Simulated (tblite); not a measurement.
C₆H₁₀FN (charge +1 and doublet state).
Geometry (GFN2-xTB, Å), atoms numbered from 1 in this order:
```xyz
18
C6H10FN angstrom
C     -1.791    1.606   -0.063
C     -0.661    0.934   -0.154
C      0.748    1.324   -0.533
C      1.184   -0.127   -0.672
N      2.266   -0.569    0.012
C     -0.364   -0.524    0.044
C     -1.128   -1.593   -0.655
F     -0.081   -0.856    1.322
H     -2.712    1.133    0.232
H     -1.817    2.668   -0.241
H      0.811    1.894   -1.460
H      1.276    1.864    0.252
H      1.108   -0.549   -1.674
H      2.618   -1.506   -0.120
H      2.556   -0.095    0.857
H     -1.347   -1.315   -1.682
H     -0.603   -2.547   -0.625
H     -2.071   -1.735   -0.118
```

Calculated harmonic vibrations of the isolated species, GFN2-xTB (tblite), most abundant isotopes, no scaling. This tight-binding method is rough: wavenumbers can miss measured ones by several per cent, in bad cases by 10 to 20. One conformer, not necessarily the lowest. Open shells enter through the occupations alone, without spin polarisation, and single modes of such species can be off by tens of per cent.

Harmonic wavenumbers (cm⁻¹): 54.9, 159.2, 184.5, 220.9, 248.3, 254.0, 315.8, 380.6, 430.9, 456.5, 500.8, 517.5, 564.9, 581.4, 694.3, 758.1, 880.3, 912.1, 919.6, 927.9, 953.1, 981.8, 1019.2, 1069.8, 1100.9, 1145.1, 1178.6, 1192.0, 1211.9, 1255.5, 1361.1, 1365.1, 1370.8, 1396.8, 1400.7, 1425.5, 1460.3, 1718.3, 2964.5, 2972.5, 2990.1, 3001.5, 3025.9, 3066.8, 3108.7, 3143.1, 3405.9, 3457.8.

A = 2681, B = 1982, C = 1495 MHz; mass 115.080 u (most abundant isotopes); point group C1, symmetry number 1; spin multiplicity 2.

Q: Zero-point energy?

A: ½Σν̃ = 31853 cm⁻¹ = 381.05 kJ/mol.

Q: Give the ideal-gas entropy at 298.15 K and 1 bar in the rigid-rotor, harmonic-oscillator model (classical rotation).

A: Translation 168.04, rotation 117.55, vibration 96.29, spin (R ln 2) 5.76: S = 387.6 J/(mol K).

Q: And Cp and H(298.15 K) − H(0)?

A: Cp = 153.40 J/(mol K), of which vibrations give 120.14 (their classical limit is 48 R = 399.1); H(298.15 K) − H(0) = 26.50 kJ/mol without the zero-point energy, 16.58 from vibrations.

Q: What must be added to the electronic energy to get the Gibbs energy at 298.15 K and 1 bar?

A: ZPE + [H(298.15 K) − H(0)] − T·S = 381.05 + 26.50 − 115.58 = 291.97 kJ/mol.

Q: Which modes carry the vibrational entropy at 298.15 K?

A: 54.9 cm⁻¹: 19.38; 159.2 cm⁻¹: 10.71; 184.5 cm⁻¹: 9.55; 220.9 cm⁻¹: 8.17; 248.3 cm⁻¹: 7.29; 254.0 cm⁻¹: 7.12 J/(mol K); the other 42 give 34.07 together.

Hindered rotation and anharmonicity are outside this model. Other conformers, if any are populated, would add a mixing term that is left out. The structure is chiral; the term R ln 2 for an equal mix with its mirror image is left out.

The GFN2-xTB harmonic vibrations run behind this (18 atoms in its input) took 0.55 s (wall time) on one thread of Arm Neoverse V1. The host was shared with other jobs, which can slow a run.
